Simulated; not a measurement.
Reactions of BH₅O₂SSi, SMILES `OB(O)S[SiH3]`.

Gas-phase electronic energies from the program, PBE0-D4/def2-TZVP geometries. CCSD(T)/CBS adds triple-zeta CCSD(T) − MP2 to the extrapolated MP2 energy (def2 sets, frozen cores). This one scheme is used for every species, atoms too. For atomizations the MP2-based limit and the directly extrapolated one differ by several kJ/mol either way, and by 10 to 25 for some Ge, Se and Sn compounds, so smaller differences from it don't rank the levels. DFT in def2-TZVPP. Open shells (•) are unrestricted, without spin–orbit coupling. Spin–orbit coupling would lower the free atoms: a little for B, O, S, Si. Elements past krypton have def2 core potentials. Bonds to Br, Sn, Te are less sure, by a few kJ/mol each and by 10 to 20 or more in all where they break to atoms, as the def2 sets lack core-valence functions. Scalar relativity is left out up to krypton. One conformer a species, not always the lowest.

| reaction | CCSD(T)/CBS(def2) (eV) |
| --- | --- |
| `OB(O)S[SiH3]` + `CC(C)[TeH]` → `CC(C)[Te]B(O)O` + `[SiH3]S` | ? |
| `OB(O)S[SiH3]` + `O[SiH3]` → `OB(O)O[SiH3]` + `[SiH3]S` | ? |
| `OB(O)S[SiH3]` + `[F][SnH2][F]` → `[F][SnH]([F])[SiH3]` + `OB(O)S` | 0.17 |
| `OB(O)S[SiH3]` + `N=CO` → `O/C=N/[SiH3]` + `OB(O)S` | 0.06 |
| `OB(O)S[SiH3]` → `OB(O)[S]`• + `[SiH3]`• | ? |
| `OB(O)S[SiH3]` → B• + 5 H• + 2 O• + S• + Si• | 38.66 |
| `OB(O)S[SiH3]` + HBr → `OB(O)Br` + `[SiH3]S` | -0.25 |
| `OB(O)S[SiH3]` + `C=CCN` → `C=CCN[SiH3]` + `OB(O)S` | 0.01 |
| `OB(O)S[SiH3]` + CH₃OH → `COB(O)O` + `[SiH3]S` | -0.79 |
| `OB(O)S[SiH3]` → `OB(O)S` + `[SiH2]` | 2.99 |

(1) Fill in the missing values. (Estimate.)

Largest T1 diagnostic: 0.015, for `[SiH3]`•.

Answers

(1) The calculation gave: `OB(O)S[SiH3]` + `CC(C)[TeH]` → `CC(C)[Te]B(O)O` + `[SiH3]S`: +0.07 eV; `OB(O)S[SiH3]` + `O[SiH3]` → `OB(O)O[SiH3]` + `[SiH3]S`: -0.81 eV; `OB(O)S[SiH3]` → `OB(O)[S]`• + `[SiH3]`•: +3.89 eV.

Wall-clock times of runs on species here (2 to 16 atoms): PBE0-D4/def2-TZVPP single point (20 runs), 0.25 to 7.5 s each on 2 to 4 threads, plus one NVIDIA H100 GPU for one of the runs; PBE0-D4/def2-TZVP vibrational analysis (20 runs), 0.9 s to 4.2 min each on 2 to 4 threads, plus one NVIDIA H100 GPU for one of the runs. They ran on various AMD EPYC, Arm Neoverse and Intel Xeon processors (where recorded). Some hosts and some GPUs were shared with other jobs. The program was a development build.
